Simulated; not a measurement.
Consider the formal hydrolysis of the Si–N bond: `N[Si]1(O)CO1` + H₂O → `O[Si]1(O)CO1` + NH₃.

Isolated molecules relaxed with PBE0-D4/def2-TZVP; ΔE leaves out vibrations. CCSD(T)/CBS is the MP2 limit (def2-TZVPP, def2-QZVPP) plus CCSD(T) − MP2 in def2-TZVPP, frozen cores. This one scheme is used for every species. Functionals use def2-TZVPP. Each species was taken in one conformer, which may not be the lowest.

| level | ΔE (kJ/mol) |
| --- | --- |
| LDA (SPW92) | -32.3 |
| HF/def2-QZVPP | -41.0 |

(1) What does CCSD(T)/CBS give? (An estimate is asked.)

Largest T1 diagnostic among the species: 0.012.

Answers

(1) The calculation gave: -34.3 kJ/mol. The listed levels differ from it by 2.0, -6.7 kJ/mol.

In def2-TZVPP, CCSD(T) changes the Hartree–Fock value by +3.8 kJ/mol (the triples alone add +0.0 kJ/mol) and MP2 changes it by +5.0 kJ/mol. Leaving LDA and LC-ωPBE aside and taking each functional with its dispersion term where it has one, the values, not all of them listed here, spread over 8.8 kJ/mol, from B97M-V to revPBE-D4. LDA lies +3.6 kJ/mol from PBE without D4.

CCSD(T)/CBS has its own doubt, a few kJ/mol and more with outer-core shells, so smaller differences from it don't rank the levels.

Wall times of runs on species here (3 to 10 atoms): revPBE-D4/def2-TZVPP single point (4 runs), 0.2 to 3 s each; PBE0-D4/def2-TZVP vibrational analysis (4 runs), 0.8 s to 3 min each. They ran on 2 to 4 threads of various AMD EPYC, Arm Neoverse and Intel Xeon processors (where recorded). Some hosts were shared, and the program was a development build.
